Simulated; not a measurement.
A set of 12 reactions (isomerisation), with CCSD(T)/CBS values in kJ/mol:

```json
{"reaction": "`BC(Cl)CC` → `CB(C)CCl`", "ΔE": "-84.0"}
{"reaction": "`O=C([SiH3])C(F)F` → `F[C@@H]1CO[Si@H]1F`", "ΔE": "-292.8"}
{"reaction": "`C=C([SiH3])CF` → `FC/C=C/[SiH3]`", "ΔE": "-2.9"}
{"reaction": "`C[SiH]1[O][Al]1[OH]` → `O=[C]([AlH2])O[SiH3]`", "ΔE": "272.7"}
{"reaction": "`[SiH3][SiH]1C=CS1` → `[SiH3]C#CS[SiH3]`", "ΔE": "75.0"}
{"reaction": "`O=C([SiH3])C(F)F` → `OC1[SiH2]C1(F)F`", "ΔE": "119.2"}
{"reaction": "`O[SiH2]C#C[SiH3]` → `[SiH3]C1=CO[SiH2]1`", "ΔE": "46.7"}
{"reaction": "`C#CCOCC` → `C=CCC1CO1`", "ΔE": "-41.8"}
{"reaction": "`C[CH]1[SiH2][GeH2]1` → `C=[C]([SiH3])[GeH3]`", "ΔE": "-16.5"}
{"reaction": "`C/C=C/C=O` → `C=C/C=C\\O`", "ΔE": "39.4"}
{"reaction": "`CC[SiH](Cl)Cl` → `C[SiH](Cl)CCl`", "ΔE": "118.7"}
{"reaction": "`CN1C[Si]1(F)S` → `FC(C=S)N[SiH3]`", "ΔE": "223.7"}
```

Computed with an electronic-structure code on PBE0-D4/def2-TZVP structures; ΔE is electronic, products minus reactants. CBS: MP2 limit from def2 TZ/QZ plus the TZ coupled-cluster correction, frozen cores. This one scheme is used for every species. Double bonds are as drawn, so ΔE can hold a change between cis and trans. DFT in def2-TZVPP. B3LYP here is the variant with VWN-RPA as its local correlation; programs differ in this. For Ge outer-core shells are correlated without core-valence functions, which leaves a few kJ/mol of doubt a bond. Scalar relativity is left out up to krypton. Each species was taken in one conformer, which may not be the lowest. Close contacts that the SMILES don't draw, and that count in the energies: Cl···B 2.13 Å in `BC(Cl)CC`.

**Question.** Give the mean, mean absolute and largest difference (level minus CCSD(T)/CBS, kJ/mol) for: PBE-D4, r2SCAN-D4, PBE0-D4, B3LYP-D4, ωB97X-V, ωB97M-V, PBE, r2SCAN, B3LYP, CCSD/def2-TZVPP, CCSD(T)/def2-TZVPP, HF/def2-QZVPP, MP2/CBS(def2), CCSD/CBS(def2). (Estimate.)

**Answer.** The calculation gave: 
| level | mean | mean absolute | largest |
| --- | --- | --- | --- |
| PBE-D4 | -1.1 | 13.3 | -33.9 |
| r2SCAN-D4 | -0.7 | 8.1 | -21.8 |
| PBE0-D4 | -1.0 | 12.1 | -34.6 |
| B3LYP-D4 | -2.6 | 7.9 | -23.9 |
| ωB97X-V | -2.7 | 8.5 | -24.6 |
| ωB97M-V | -2.5 | 4.9 | -15.2 |
| PBE | -1.0 | 12.5 | -30.3 |
| r2SCAN | -0.7 | 8.0 | -21.1 |
| B3LYP | -2.4 | 9.1 | 22.4 |
| CCSD/def2-TZVPP | -0.8 | 5.4 | -11.7 |
| CCSD(T)/def2-TZVPP | -0.7 | 4.9 | 11.1 |
| HF/def2-QZVPP | -3.9 | 24.0 | -57.7 |
| MP2/CBS(def2) | 2.1 | 7.7 | -19.2 |
| CCSD/CBS(def2) | -0.1 | 2.5 | -4.2 |

The largest T1 diagnostic in the set is 0.016, for `O=[C]([AlH2])O[SiH3]` (customary mark 0.02).

CCSD(T)/CBS is a level of theory with its own doubt, and the functionals carry their triple-zeta basis error, so these figures describe this set and don't rank the functionals.

Wall times of runs on species here (10 to 14 atoms): PBE-D4/def2-TZVPP single point (23 runs), 1.8 to 11 s each on 2 to 4 threads, plus one NVIDIA H100 GPU for 2 of the runs; r2SCAN-D4/def2-TZVPP single point (23 runs), 2.6 to 16 s each on 2 to 4 threads, plus one NVIDIA H100 GPU for 2 of the runs; wB97X-V/def2-TZVPP single point (23 runs), 3.7 to 36 s each on 2 to 4 threads, plus one NVIDIA H100 GPU for 2 of the runs; MP2/def2-QZVPP single point (22 runs), 4.6 to 31 s each on 2 to 4 threads, plus one NVIDIA H100 GPU for 3 of the runs; CCSD(T)/def2-QZVPP single point, 53 s on one NVIDIA H100 GPU, with 2 threads; PBE0-D4/def2-TZVP vibrational analysis (4 runs), 1.9 to 3.2 min each on 4 threads. They ran on various AMD EPYC, Arm Neoverse and Intel Xeon processors (where recorded). Some hosts and some GPUs were shared with other jobs. The program was a development build.
